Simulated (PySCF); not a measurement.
Peak assignment

Structure with atom numbers: `[NH2:1][SiH2:2][O:3][c:4]1[cH:5][n:6][cH:7][o:8]1`. Hydrogens are named by the atom that carries them.

Calculated, not measured (PySCF 2.14.0 with density-fitted response routines): coordinates at the GFN2-xTB level, PBE0/pcSseg-1 with gauge-including orbitals. One conformer, isolated molecule, rapidly exchanging positions averaged, non-relativistic.

Referencing at the same level of theory: ¹³C (186.93 ppm) and ¹H (31.72 ppm) vs TMS.

(1) Assign these signals to the numbered atoms. ¹³C{¹H} NMR (computed): δ 162.9 (C), 143.6 (CH), 108.3 (CH).

(2) Assign these signals to the numbered atoms. ¹H NMR (400 MHz, computed): δ 7.12 (m, 1H), 6.53 (m, 1H), 5.52 (s, 2H), 0.29 (br s, 2H).

## Answers

(1) 
| δ (ppm) | atoms | environment | reason |
| --- | --- | --- | --- |
| 162.9 | C4 | aromatic carbon bearing oxygen | an ipso carbon deshielded by its heteroatom |
| 143.6 | C7 | aromatic CH between two ring heteroatoms | – |
| 108.3 | C5 | aromatic CH next to a ring nitrogen | π donation from the O or N substituent raises the electron density at positions ortho and para to it |

(2) 
| δ (ppm) | atoms | environment | reason |
| --- | --- | --- | --- |
| 7.12 | H(C7) | hydrogen on an aromatic CH between two ring heteroatoms | the ring current deshields protons in the ring plane |
| 6.53 | H(C5) | hydrogen on an aromatic CH next to a ring nitrogen | ortho or para to a lone-pair donor, hence upfield of benzene |
| 5.52 | H(Si2) | hydrogen on a silicon bonded to N, O | – |
| 0.29 | H(N1) | hydrogen on a nitrogen bonded to Si | labile proton, position sensitive to the medium |

OH/NH shifts are gas-phase values; hydrogen bonding in solution moves them, usually downfield. Shifts are as computed. Against solution values, carbons near 30 ppm lie about +3 ppm off and those near 130 ppm about +5 ppm. Of 1211 compounds with measured shifts, 218 miss one by over three times the rms of a fit or turn the order of signals round; such compounds aren't used in these exercises. Multiplicities follow the n + 1 count of equivalent neighbours, as no J values were calculated; m marks all less simple cases, F and P coupling included.

The PBE0/pcSseg-1 NMR shielding run behind this (14 atoms in its input) needed 41 s (wall time) on one thread of Arm Neoverse N1, with a peak memory of 0.77 GiB. The host was shared with other jobs.
